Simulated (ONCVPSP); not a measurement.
# Scattering properties, ONCV potential for Am (Z = 95)

ONCVPSP 4.0.1 input, shortened (lines: element, Z, core and valence counts, functional; n l f; lmax; l rc ep ncon nbas qcut; lloc lpopt rc5 dvloc0; l nproj debl; icmod fcfact rcfact), PBE, scalar-relativistic:

```
  Am 95.00   14    3        4      upf
    1    0    2.00
    2    0    2.00
    2    1    6.00
    3    0    2.00
    3    1    6.00
    3    2   10.00
    4    0    2.00
    4    1    6.00
    4    2   10.00
    4    3   14.00
    5    0    2.00
    5    1    6.00
    5    2   10.00
    6    0    2.00
    5    3    7.00
    6    1    6.00
    7    0    1.00
    3
    0    3.10    0.00    3    6    1.10
    1    1.60    0.00    4    8    3.80
    2    3.40    0.17    4    8    1.80
    3    1.60    0.00    3    8    6.30
    3    5    1.60    0.00
    0    2    2.60
    1    2    0.40
    2    2    2.90
    3    0    0.70
    3    2.00    1.35
```

In the p channel the program set the typed energies aside and used -1.073, 0.250 Ha. In the d channel the program set the typed energies aside and used -0.247, 2.653 Ha.

The phase is arctan(r·R′/R) of the radial function R(r), unwrapped; energies in Ha, scanned from -3 to 5 Ha. A pole is an energy at which the radial function vanishes at the test radius. The pseudo phase is shifted by a multiple of π to meet the all-electron one at the reference energy, and phase errors are pseudo minus all-electron; the curves can meet again beyond the range given. Levels narrower than the energy grid can be missing from the lists of poles.

Problem. For each channel, where are the poles, and over which energies does the pseudopotential scatter like the atom?

Solution.

```
channel  radius (bohr)  reference energy (Ha)  poles, all-electron     poles, pseudo  unbroken range about the reference energy with phases within 0.05 rad  phase error 1 Ha above the reference energy (rad)
      s           3.16                  -0.33    -2.09, 0.69, 4.23  0.03, 0.71, 3.75                                                            -2.0 to 0.0                                             -3.135
      p           1.62                  -1.07                 2.24       -2.16, 2.26                                                             above -2.0                                             +0.000
      d           3.45                  -0.25           0.02, 2.09  0.03, 2.10, 3.64                                                              below 0.5                                             +0.264
      f           1.62                  -0.32                 0.53              0.85                                                            -0.6 to 0.5                                             +0.063
```

Note: ghosts flagged at negative energy: s at -356.4 eV, p at -58.1 eV; GHOST(+) flagged for s at 1.57 eV, d at 101.3 eV. A true bound ghost makes a file unfit for plane-wave use.

Phases in the s channel:

```tsv
E (Ha)	all-electron	pseudo
-2.98	1.397	-1.741
-2.54	1.369	-1.762
-2.10	-1.434	-1.794
-1.66	-1.827	-1.846
-1.22	-1.935	-1.950
-0.78	-2.255	-2.274
-0.34	-3.817	-3.817
0.10	-4.507	-7.578
0.54	-4.677	-7.809
0.98	-4.776	-7.914
1.42	-4.891	-8.032
1.86	-5.220	-8.364
2.30	-7.134	-10.276
2.74	-7.633	-10.778
3.18	-7.747	-10.900
3.62	-7.803	-10.973
4.06	-7.841	-11.092
4.50	-7.874	-13.845
4.94	-7.910	-14.060
```

The phases are scanned on a grid, which can step over a narrow ghost, so a range of agreement may be shorter than given.

Timing: the ONCVPSP run behind this needed 4.5 s of wall time on one thread (processor not recorded).
